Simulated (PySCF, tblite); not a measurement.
Isomers of C5H9Cl2FSi, one GFN2-xTB conformer each. Single-point energies are computed at PBE0/pcSseg-1 (PySCF, gas phase, no added dispersion term), electronic only.

Question: Rank them by PBE0/pcSseg-1 energy, lowest first (kJ/mol).
A. `[CH2:1]=[C:2]([CH3:3])[SiH2:4][C@H:5]([F:6])[CH:7]([Cl:8])[Cl:9]` with C1–C2–Si4–C5 105°, C2–Si4–C5–F6 73°, Si4–C5–C7–Cl8 -172°
B. `[F:1][CH2:2][C@@H:3]([Cl:4])[C@H:5]([Cl:6])[C@@H:7]1[CH2:8][SiH2:9]1` with F1–C2–C3–Cl4 170°, C2–C3–C5–Cl6 -64°, C3–C5–C7–C8 -82°
C. `[CH2:1]=[CH:2][SiH2:3][C@@H:4]([CH2:5][F:6])[CH:7]([Cl:8])[Cl:9]` with C1–C2–Si3–C4 -119°, C2–Si3–C4–C5 40°, Si3–C4–C5–F6 53°, Si3–C4–C7–Cl8 49°

Answer: C (0.0), A (10.9), B (27.8).

As drawn, the lowest has a C=C bond outside aromatic rings, which the highest lacks; the highest has a three-membered ring, which the lowest lacks. GFN2-xTB itself gives, in the same order: 0.3, 0.0, 6.6. GFN2-xTB puts C=C(C)[SiH2][C@H](F)C(Cl)Cl lowest instead; measured from each level's own lowest isomer, the values differ by up to 21.2 kJ/mol (FC[C@@H](Cl)[C@H](Cl)[C@@H]1C[SiH2]1: 6.6 against 27.8).

Question: Which frontier levels, dipoles and rotational constants go with these structures?

Answer: 
| SMILES | HOMO (eV, PBE0/pcSseg-1) | LUMO (eV) | dipole (D) | A, B, C (MHz) |
| --- | --- | --- | --- | --- |
| C=C[SiH2][C@@H](CF)C(Cl)Cl | -8.12 | -0.57 | 2.36 | 1556, 601.8, 472.4 |
| C=C(C)[SiH2][C@H](F)C(Cl)Cl | -7.77 | -0.57 | 2.13 | 1363, 672.0, 564.0 |
| FC[C@@H](Cl)[C@H](Cl)[C@@H]1C[SiH2]1 | -7.24 | -0.02 | 2.00 | 1251, 606.1, 586.1 |

Question: What happens when harmonic zero-point energies from GFN2-xTB frequencies are added?

Answer: 
```json
{"SMILES": "C=C[SiH2][C@@H](CF)C(Cl)Cl", "ZPE (kJ/mol)": "325.1", "electronic (kJ/mol)": "0.0", "with ZPE (kJ/mol)": "0.0"}
{"SMILES": "C=C(C)[SiH2][C@H](F)C(Cl)Cl", "ZPE (kJ/mol)": "324.3", "electronic (kJ/mol)": "10.9", "with ZPE (kJ/mol)": "10.1"}
{"SMILES": "FC[C@@H](Cl)[C@H](Cl)[C@@H]1C[SiH2]1", "ZPE (kJ/mol)": "329.7", "electronic (kJ/mol)": "27.8", "with ZPE (kJ/mol)": "32.4"}
```

The zero-point energies span 5.4 kJ/mol. The order is unchanged.

Wall time of the runs with 18 atoms in the input: PBE0/pcSseg-1 NMR shielding in PySCF (3 runs), 44 to 79 s each. They ran on one thread of various Arm Neoverse processors. The hosts were shared, so the times are rough.
